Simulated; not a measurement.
`N[CH2][GaH2]` + `CNC` → `C[N](C)[GaH2]` + CH₃NH₂ at 400 K and 1 bar (ligand exchange at a Ga–C bond).

Isolated molecules relaxed with PBE0-D4/def2-TZVP; ΔE leaves out vibrations. CCSD(T)/CBS adds triple-zeta CCSD(T) − MP2 to the extrapolated MP2 energy (def2 sets, frozen cores). For Ga outer-core shells are correlated without core-valence functions, which leaves a few kJ/mol of doubt a bond. Scalar relativity is left out up to krypton. Each species was taken in one conformer, which may not be the lowest.

| species | CCSD(T)/CBS energy (Eh) | H − E (kJ/mol) | S (J/(mol·K)) |
| --- | --- | --- | --- |
| `N[CH2][GaH2]` | -2020.26914 | 201.9 | 337.2 |
| `CNC` | -135.00321 | 264.6 | 293.2 |
| `C[N](C)[GaH2]` | -2059.55128 | 282.2 | 356.9 |
| CH₃NH₂ | -95.75281 | 185.4 | 256.0 |

H − E and S are ideal-gas, rigid-rotor, harmonic terms from PBE0-D4/def2-TZVP, for one conformer and one mirror image of each species. 1 Eh = 2625.50 kJ/mol, R = 8.31446 J/(mol·K).

Q: By hand: ΔE, ΔH, ΔS and ΔG.

A: ΔE = (-2059.55128) + (-95.75281) − (-2020.26914) − (-135.00321) = -0.03174 Eh = -83.3 kJ/mol. Δ(H − E) = 282.2 + 185.4 − 201.9 − 264.6 = 1.1, so ΔH = -82.2 kJ/mol. ΔS = 356.9 + 256.0 − 337.2 − 293.2 = -17.5 J/(mol·K). ΔG = -82.2 − 400 × (-17.5)/1000 = -75.2 kJ/mol.

Q: By hand: the equilibrium constant, and the temperature at which ΔG would vanish if ΔH and ΔS stayed fixed.

A: log₁₀ K = −ΔG/(RT ln 10) = 9.8. ΔG = 0 at ΔH/ΔS = 4697 K, far beyond where these terms or the molecules hold.

ΔH outweighs TΔS. A doubt of 5 kJ/mol in ΔE shifts log₁₀ K by 0.7 here. Other conformers and mirror images would add mixing entropy, several J/(mol·K) or more a flexible species. These are equilibria of isolated gas molecules and say nothing of rates. Largest T1 diagnostic: 0.015 (customary marks: 0.02 for closed shells, 0.045 for open ones).

Wall-clock times of runs on species here (7 to 12 atoms): PBE0-D4/def2-TZVP relaxation (4 runs), 4.4 to 25 s each; PBE0-D4/def2-TZVP vibrational analysis (4 runs), 25 s to 2.8 min each. They ran on 2 to 4 threads of Arm Neoverse V1 or Intel Xeon 6975P-C (where recorded). Some hosts were shared, and the program was a development build.
